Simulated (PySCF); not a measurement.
## Dipole response of Am⁶³⁺ (americium, charge +63)

[Ar] 3d10 4s2 4p2, high-spin 3P determinant. All numbers are calculated (PySCF 2.14, scalar relativity by spin-free X2C-1e, in an even-tempered Gaussian basis (18 s from 10 bohr⁻², ratio 2.5; 14 p from 13 bohr⁻², ratio 2.5; 7 d from 23 bohr⁻², ratio 2.5; 4 f from 61 bohr⁻², ratio 2.7; 4 g from 92 bohr⁻², ratio 2.7)). Coupled (time-dependent) response in atomic units; α is the mean over directions.

```
method  mean α (bohr³)                  α xx, yy, zz  C₆ (like pair)      S(−4)
   UHF        0.007867  0.009248, 0.007177, 0.007177       0.0009425  2.567e-05
  PBE0        0.007771  0.009098, 0.007107, 0.007107       0.0009266  2.507e-05
```

S(−4) is the Cauchy moment in α(ω) = α(0) + S(−4) ω² + …

Spin-orbit coupling is absent.

α(iu) at UHF:

```
u (hartree)  α(iu) (bohr³)
          0       0.007867
       2.00       0.007766
       4.00       0.007479
       8.00       0.006533
       12.0       0.005434
       16.0       0.004449
       20.0       0.003658
       30.0       0.002406
       40.0       0.001758
       60.0       0.001158
        100      0.0007183
```

A single London oscillator, α(iu) = α/(1 + u²/ω²), gives C₆ = (3/4) ω α². Matching the computed C₆ needs ω = 4 × 0.0009425 / (3 × 0.007867²) = 20.3 hartree.

For an ion, C₆ is the dispersion term alone; charge-induced terms of lower order in 1/R come first.

The components differ because the open shell of this determinant is not spherical; for a pure term their mean is the scalar polarisability.

Spin-orbit coupling is strong in this species (close to jj coupling), so the high-spin LS determinant is a model state, not a physical level.
